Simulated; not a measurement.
Values are calculated unless marked as measured or tabulated.
Charge is removed step by step from the 6s down level of Rn, starting from [Xe] 4f14 5d10 6s(up 1, down 1) 6p6. Code: a radial shooting solver on a logarithmic mesh with Libxc functionals. Model: scalar-relativistic Kohn-Sham, SCAN, spin-polarised, spherical densities, finite nucleus; meta-GGA in the generalised Kohn-Sham scheme; Fermi nuclear charge, rms radius 5.6915 fm.

removed (e) = 0: E - E(0) (eV) 0.000; eigenvalue (eV) -22.463
removed (e) = 0.125: E - E(0) (eV) 2.877; eigenvalue (eV) -23.587
removed (e) = 0.25: E - E(0) (eV) 5.903; eigenvalue (eV) -24.737
removed (e) = 0.375: E - E(0) (eV) 9.066; eigenvalue (eV) -25.902
removed (e) = 0.5: E - E(0) (eV) 12.375; eigenvalue (eV) -27.075
removed (e) = 0.625: E - E(0) (eV) 15.839; eigenvalue (eV) -28.253
removed (e) = 0.75: E - E(0) (eV) 19.442; eigenvalue (eV) -29.433
removed (e) = 0.875: E - E(0) (eV) 23.193; eigenvalue (eV) -30.612

The mean slope of the eigenvalue, de/dn, is 9.31 eV per electron.

Timing: 8 timed runs behind this needed 0.29 to 0.36 s of wall time each (median 0.35 s), on one thread of AMD EPYC 7R43. The hosts were shared with other jobs.
